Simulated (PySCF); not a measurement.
**Ag(py)(SiH3): computed shieldings and shifts**

Ag(py)(SiH3), C5H8AgNSi, point group C1.

Cartesian coordinates in Å; atom numbers follow the order of the lines, from 1:
```xyz
16

Ag    0.0242    0.0070   -1.9163
N     0.0130   -0.0080    0.3237
C    -1.0949    0.3198    0.9966
C    -1.1556    0.3190    2.3863
C    -0.0165   -0.0372    3.1035
C     1.1375   -0.3784    2.4031
C     1.1065   -0.3502    1.0127
H    -1.9664    0.5940    0.3959
H    -2.0829    0.5942    2.8909
H    -0.0280   -0.0486    4.1960
H     2.0542   -0.6646    2.9215
H     1.9910   -0.6113    0.4252
Si    0.0003    0.0489   -4.3069
H     1.3119    0.4540   -4.9272
H    -1.0049    1.0044   -4.8947
H    -0.3238   -1.2771   -4.9439
```

GIAO calculations in PySCF on the PBE0-D3(BJ)/def2-SVP structure: isolated species, scalar relativity only through the core potential, equivalent atoms averaged; basis pcSseg-1 (def2-TZVP on Ag).

(1) Give the isotropic shieldings (ppm) with B3LYP, PBE0.

(2) And the chemical shifts, against references computed in the same way?

(3) Which part of the shielding of Si13 depends on the functional?

Answers

(1) 
```csv
atoms,environment,B3LYP,PBE0
Si13,"silicon bonded to Ag, 3 H",465.2,482.8
N2,"nitrogen bonded to 2 C, Ag",-49.7,-41.1
C3/C7,"carbon bonded to C, N, H",22.2,27.8
C5,"carbon bonded to 2 C, H",34.0,39.3
C4/C6,"carbon bonded to 2 C, H",48.0,53.7
H8/H12,"hydrogen on a carbon bonded to C, N",22.83,22.60
H10,hydrogen on a carbon bonded to 2 C,23.54,23.27
H9/H11,hydrogen on a carbon bonded to 2 C,23.97,23.71
H14/H15/H16,hydrogen on a silicon bonded to Ag,28.39,28.26
HOMO–LUMO gap (eV),–,3.49,3.79
```

(2) 
| atoms | nucleus, reference | B3LYP | PBE0 |
| --- | --- | --- | --- |
| Si13 | $^{29}$Si, TMS | -127.3 | -130.8 |
| N2 | $^{15}$N, NH3 | 313.2 | 306.8 |
| C3/C7 | $^{13}$C, TMS | 157.0 | 156.6 |
| C5 | $^{13}$C, TMS | 145.3 | 145.1 |
| C4/C6 | $^{13}$C, TMS | 131.2 | 130.7 |
| H8/H12 | $^{1}$H, TMS | 8.55 | 8.66 |
| H10 | $^{1}$H, TMS | 7.85 | 8.00 |
| H9/H11 | $^{1}$H, TMS | 7.42 | 7.56 |
| H14/H15/H16 | $^{1}$H, TMS | 3.00 | 3.00 |

(3) Diamagnetic: B3LYP 879, PBE0 880 ppm; paramagnetic: B3LYP -414, PBE0 -397 ppm. The diamagnetic part, set mainly by inner electrons, hardly moves; the paramagnetic part goes with low-lying magnetically allowed excitations and carries the spread.

Ag is described by an effective core potential, so it has no shielding of its own here; spin–orbit effects on the atoms bonded to it, which can be large, are absent, and the values of these neighbours are rough. Experimental scales use liquid or dissolved standards, which lie at an offset from isolated NH3 (liquid NH3: subtract about 20 ppm). Unscaled 15N shifts of sp2 nitrogen come out 20 to 40 ppm too high even then.

Wall-clock times with 16 atoms in the input: B3LYP/pcSseg-1 Ag:def2-TZVP NMR shielding, 37 s; PBE0/pcSseg-1 Ag:def2-TZVP NMR shielding, 53 s. They ran on one thread of Arm Neoverse V1. The times give a sense of scale, and aren't a controlled comparison. The hosts were shared, so the times are rough.
